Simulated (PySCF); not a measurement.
Bonds (- single, = double, # triple, : aromatic): C1-C2 1.508 Å, C2=O3 1.210 Å, C2-C4 1.468 Å, C4:C5 1.427 Å, C5:C6 1.357 Å, C6:O7 1.347 Å, O7:C8 1.331 Å, C8:C4 1.374 Å. C1 carries H9, H10, H11; C5 carries H12; C6 carries H13; C8 carries H14.

[PySCF: NMR shieldings at PBE0/pcSseg-1/GIAO; GFN2-xTB structure; fast rotation and ring inversion assumed for equivalent nuclei; single conformer; non-relativistic Hamiltonian; in vacuum]

Question: List the cross peaks expected in HSQC, COSY and HMBC spectra.

Answer: 

HSQC (one-bond C–H):
```
               δH          δC
       8.27 (H14)  153.1 (C8)
       7.46 (H13)  147.6 (C6)
       6.86 (H12)  117.2 (C5)
2.50 (H9/H10/H11)   31.0 (C1)
```

COSY cross peaks (H two or three bonds apart, from the bond graph; peaks can be absent where the dihedral angle is near 90°):
```
        δH          δH
7.46 (H13)  6.86 (H12)
```

HMBC (two and three bonds, from the bond graph):
```
               δH                                              δC
       8.27 (H14)  195.5 (C2), 147.6 (C6), 133.1 (C4), 117.2 (C5)
       7.46 (H13)              153.1 (C8), 133.1 (C4), 117.2 (C5)
       6.86 (H12)  195.5 (C2), 153.1 (C8), 147.6 (C6), 133.1 (C4)
2.50 (H9/H10/H11)                          195.5 (C2), 133.1 (C4)
```

References, each an isolated molecule treated in the same way: TMS for 1H and 13C.

Short H···H contacts in this conformer between protons four or more bonds apart (candidates for NOE cross peaks, intensity ∝ r⁻⁶): H9···H12 2.63 Å.

Shifts are as computed. Against solution values, carbons near 30 ppm lie about +3 ppm off and those near 130 ppm about +5 ppm. Of 1211 compounds with measured shifts, 218 miss one by over three times the rms of a fit or turn the order of signals round; such compounds aren't used in these exercises.

Run time: the PBE0/pcSseg-1 NMR shielding run behind this (14 atoms in its input) took 22 s on one thread (processor not recorded).
